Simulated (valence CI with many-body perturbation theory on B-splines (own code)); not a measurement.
# Forbidden lines of Cn46+

Level of theory: valence CI with perturbative core correlation (CI+MBPT): six valence electrons over a frozen Dirac-Fock core [Kr] 4d10 4f14, a basis of 9 s, 9 p, 8 d, 6 f, 3 g, 1 h functions for each j, with the one-electron correlation potential Σ1, the two-electron term Σ2, the three-electron term Σ3, Breit, model QED; selected CI, second order for the rest, scaled by the run's own slope (own B-spline code, finite nucleus).

The last digits are not significant, and no measured levels were compared; by estimate large intervals hold to a few tenths of a per cent, small ones and those within an open d or f shell to about a per cent. The list stops below the first excitations out of the core. The start configuration was taken from a lighter ion of the sequence.

Lines 1 to 11 of 11 in falling wavelength, among levels below 2968300 cm⁻¹, chosen from the decays that carry over 1 % of a level's rate. Wavelengths and rates use the calculated energies. Electric multipoles are in the length gauge with retardation, E1 and E2 with the static RPA response of the core. M1 uses the relativistic operator with retardation. S is in atomic units (e²a₀⁴ for E2 and M2, e²a₀⁶ for E3), for M1 in squared Bohr magnetons. Weak lines are less certain than strong ones. Lines between different terms over intervals too small for the method are left out, as are lines whose strength nearly cancels.

Levels are named by their leading jj configuration (3d3/2^4 stands for four electrons in 3d with j = 3/2), which in mixed levels can hold well under half, so a name can repeat and another be missing.

| λ vac (Å) | Upper | Lower | Type | A (s⁻¹) | S (a.u.) |
| --- | --- | --- | --- | --- | --- |
| 5348 | (5s^2 5p1/2^2 5p3/2 5d3/2) J=0 | (5s^2 5p1/2^2 5p3/2 5d3/2) J=2 | E2 | 1.34e-02 | 5.23e-02 |
| 1585 | (5s^2 5p1/2^2 5p3/2^2) J=0 | (5s^2 5p1/2^2 5p3/2^2) J=2 | E2 | 5.90e+00 | 5.26e-02 |
| 299.1 | (5s^2 5p1/2^2 5p3/2 5d5/2) J=4 | (5s^2 5p1/2^2 5p3/2 5d3/2) J=3 | M1 | 4.24e+05 | 3.78e+00 |
| 72.75 | (5s^2 5p1/2^2 5p3/2 5d3/2) J=0 | (5s^2 5p1/2^2 5p3/2^2) J=2 | M2 | 3.85e-02 | 7.00e-11 |
| 58.16 | (5s^2 5p1/2^2 5p3/2 5d5/2) J=4 | (5s^2 5p1/2^2 5p3/2^2) J=2 | M2 | 2.56e+04 | 1.37e-04 |
| 48.45 | (5s^2 5p1/2 5p3/2^3) J=1 | (5s^2 5p1/2^2 5p3/2^2) J=0 | M1 | 4.58e+07 | 5.79e-01 |
| 47.81 | (5s^2 5p1/2 5p3/2^3) J=2 | (5s^2 5p1/2^2 5p3/2^2) J=0 | E2 | 1.63e+07 | 1.81e-02 |
| 47.02 | (5s^2 5p1/2 5p3/2^3) J=1 | (5s^2 5p1/2^2 5p3/2^2) J=2 | M1 | 1.23e+08 | 1.43e+00 |
| 47.02 | (5s^2 5p1/2 5p3/2^3) J=1 | (5s^2 5p1/2^2 5p3/2^2) J=2 | E2 | 4.41e+07 | 2.71e-02 |
| 46.41 | (5s^2 5p1/2 5p3/2^3) J=2 | (5s^2 5p1/2^2 5p3/2^2) J=2 | M1 | 7.46e+07 | 1.38e+00 |
| 46.41 | (5s^2 5p1/2 5p3/2^3) J=2 | (5s^2 5p1/2^2 5p3/2^2) J=2 | E2 | 6.35e+07 | 6.11e-02 |

Timing: the run behind this took 7.6 min of wall time on one thread of Intel Xeon at 2.3 GHz. The host was shared with other jobs.
